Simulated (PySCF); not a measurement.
One of the candidates below gave these computed data.

All candidates are C6H5FO.

| technique | computed result |
| --- | --- |
| 13C NMR | chemical shifts (computed TMS as zero) by class: 160.0 (1 C), 152.1 (1 C), 130.5 (1 C), 124.5 (1 C), 122.3 (1 C), 121.3 (1 C) ppm [GIAO PBE0/pcSseg-1] |
| NMR, other nuclei | isotropic shieldings of nuclei other than C and H, by class: 236 (1 O), 332 (1 F) ppm [GIAO PBE0/pcSseg-1] |
| Rotational structure | rotational constants A, B, C: 3.344, 2.247, 1.344 GHz [GFN2-xTB] |
| 1H NMR | chemical shifts (computed TMS as zero) by class: 7.39 (1 H), 7.36 (1 H), 7.33 (1 H), 7.06 (1 H), 5.11 (1 H) ppm [GIAO PBE0/pcSseg-1] |
| Dipole | 0.73 D [PBE0/pcSseg-1] |

Electronic properties: PySCF, gas phase, density fitting. Levels stand in brackets. One conformer (not necessarily the lowest) at the GFN2-xTB geometry, without solvent, vibrations or thermal averaging. Each NMR value is the plain mean over a class of atoms that symmetry, rotation or inversion makes alike.

Task: Which candidate is it?
A. `Oc1cccc(F)c1`
B. `C#C/C=C(/F)OC=C`
C. `Oc1ccccc1F`

Result: C. It is `Oc1ccccc1F`. Numbering: `[OH:1][c:2]1[cH:3][cH:4][cH:5][cH:6][c:7]1[F:8]`. Its formula, C6H5FO, gives 4 degrees of unsaturation: 1 ring and 3 π bonds in the structure found (Kekulé form). 6 carbons fall into 6 classes; from least to most shielded: aromatic C–F carbon [C7] (160.0 ppm), aromatic carbon bearing oxygen [C2] (152.1 ppm), aromatic CH carbon [C4] (130.5 ppm), aromatic CH carbon [C5] (124.5 ppm), aromatic CH carbon [C3] (122.3 ppm), aromatic CH carbon [C6] (121.3 ppm). Hydrogen classes from least to most shielded: 1 H on an aromatic CH carbon, C6 (7.39 ppm), 1 H on an aromatic CH carbon, C4 (7.36 ppm), 1 H on an aromatic CH carbon, C3 (7.33 ppm), 1 H on an aromatic CH carbon, C5 (7.06 ppm), 1 H on a phenol-type oxygen, O1 (5.11 ppm). The other shieldings belong to: 236 ppm, phenol-type oxygen [O1]; 332 ppm, aryl fluorine [F8]. The optimised geometry has point group Cs and is an asymmetric top.

The others, at the same levels:
- `C#C/C=C(/F)OC=C` fails: its computed 13C shifts are 174.4 (1 C), 148.0 (1 C), 102.2 (1 C), 91.9 (1 C), 79.1 (1 C), 68.9 (1 C) ppm, 1H shifts are 7.22 (1 H), 5.21 (1 H), 4.82 (1 H), 4.55 (1 H), 2.77 (1 H) ppm and smallest rotational constant is 0.954 GHz (against 1.344 GHz).
- `Oc1cccc(F)c1` fails: its computed 13C shifts are 173.6 (1 C), 164.9 (1 C), 136.7 (1 C), 115.3 (1 C), 112.1 (1 C), 105.8 (1 C) ppm, 1H shifts are 7.54 (1 H), 6.93 (1 H), 6.84 (1 H), 6.46 (1 H), 4.38 (1 H) ppm and rotational constant A is 3.776 GHz (against 3.344 GHz).

Each candidate is one conformer, not necessarily the lowest. The conformers computed, where there is a choice (atom-mapped SMILES and torsion angles):
- `[OH:1][c:2]1[cH:3][cH:4][cH:5][cH:6][c:7]1[F:8]`: H–O1–C2–C3 180°
- `[CH:1]#[C:2]/[CH:3]=[C:4](/[F:5])[O:6][CH:7]=[CH2:8]`: C3–C4–O6–C7 180°, C4–O6–C7–C8 180°
- `[OH:1][c:2]1[cH:3][cH:4][cH:5][c:6]([F:7])[cH:8]1`: H–O1–C2–C3 180°

Time and hardware: 3 timed runs behind this (inputs of 13 atoms) took 17 to 29 s of wall time each, on one thread of Arm Neoverse V1 (where recorded). Some hosts were shared, so the times are rough.
